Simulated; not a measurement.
Species: Db IV. Configuration: [Rn] 5f14 6d2. Method: scalar-relativistic Kohn-Sham, PBE, spin-polarised, spherical densities, point nucleus; open shells are filled with parallel spins first (spin-orbit coupling, left out, can overturn this in heavy ions); computed with a radial shooting solver on a logarithmic mesh with Libxc functionals.

X-ray form factor f0, the Fourier transform of the density (f0(0) = 102):

| sin(theta)/lambda (1/angstrom) | f0 (electrons) |
|---|---|
| 0.05 | 101.089 |
| 0.1 | 98.525 |
| 0.15 | 94.731 |
| 0.2 | 90.204 |
| 0.25 | 85.377 |
| 0.3 | 80.558 |
| 0.4 | 71.631 |
| 0.5 | 64.056 |
| 0.6 | 57.788 |
| 0.8 | 48.224 |
| 1 | 41.332 |
| 1.25 | 34.980 |
| 1.5 | 29.998 |
| 2 | 22.155 |

Timing: the run behind this took 0.54 s (wall time) on one thread (processor not recorded).
